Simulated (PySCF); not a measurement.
**Checking a proposed structure**

A compound C5H13NSi2 gives the data below (simulated from a calculation) and was assigned the structure `CN[C@H]1[SiH2]C=CC[SiH2]1`.

$^{13}$C{$^{1}$H} NMR (computed): δ 146.3 (CH), 120.7 (CH2), 41.5 (CH), 27.2 (CH), 18.3 (CH2).

$^{1}$H NMR (400 MHz, computed): δ 5.90 (m, 1H), 5.57 (m, 1H), 5.42 (m, 1H), 4.72 (s, 6H), 2.75 (m, 1H), 1.36 (m, 1H), 1.16 (m, 1H), 0.79 (m, 1H).

- coordinates at the GFN2-xTB level
- σ from GIAO-PBE0/pcSseg-1
- program: PySCF
- one computed conformer, gas phase, no relativistic terms, one averaged value for each set of equivalent atoms

Scale: $^{1}$H, $^{13}$C vs TMS (reference shieldings calculated alike).

**Question.** Compare with the shifts computed for the proposed structure, pairing carbons in order of shift.

**Answer.** Mapped SMILES: `[CH3:1][NH:2][C@H:3]1[SiH2:4][CH:5]=[CH:6][CH2:7][SiH2:8]1` (H(Xn): hydrogen on atom n).

```json
{"atom": "C6", "computed for proposal": "158.2", "given list": "146.3", "difference": "+11.9"}
{"atom": "C5", "computed for proposal": "127.3", "given list": "120.7", "difference": "+6.6"}
{"atom": "C1", "computed for proposal": "42.0", "given list": "41.5", "difference": "+0.5"}
{"atom": "C3", "computed for proposal": "34.1", "given list": "27.2", "difference": "+6.9"}
{"atom": "C7", "computed for proposal": "16.6", "given list": "18.3", "difference": "-1.7"}
```

The rms difference is 6.9 ppm and the largest +11.9 ppm at C6 (alkene CH). The carbon types in order of shift don't match either: CH, CH, CH3, CH, CH2 for the proposal against CH, CH2, CH, CH, CH2 in the data. The proposal doesn't fit.

**Question.** Which isomer fits?

**Answer.** `C=C[C@@H]1C[C@@H]1N([SiH3])[SiH3]`.

Carbon types of the structure: 3 × CH, 2 × CH2, leaving 6 H on heteroatoms. δC 146.3: alkene CH; as expected for a trigonal carbon in a double bond. δC 120.7: terminal =CH2 carbon; an sp2 carbon of a C=C bond. δH 5.90: hydrogen on an alkene CH; attached to an sp2 carbon and in the plane of the double bond. δH 2.75, 1.36, 1.16, 0.79: hydrogen on a three-membered-ring carbon.

This is the structure that produced the data.

Shifts are as computed. Against solution values, carbons near 30 ppm lie about +3 ppm off and those near 130 ppm about +5 ppm. Of 1211 compounds with measured shifts, 218 miss one by over three times the rms of a fit or turn the order of signals round; such compounds aren't used in these exercises. No couplings were computed; multiplicities are counted from neighbouring protons, with m where these are inequivalent, close in shift, in a saturated or five-membered ring or joined by F or P, and br s for small geminal =CH2 splittings.

Timing: of two timed runs behind this (PBE0/pcSseg-1 NMR shielding; inputs of 21 atoms), the shorter took 47 s of wall time and the longer 2.9 min, on one thread of Intel Xeon Platinum 8375C or Intel Xeon at 2.5 GHz. The hosts were shared, so the times are rough.
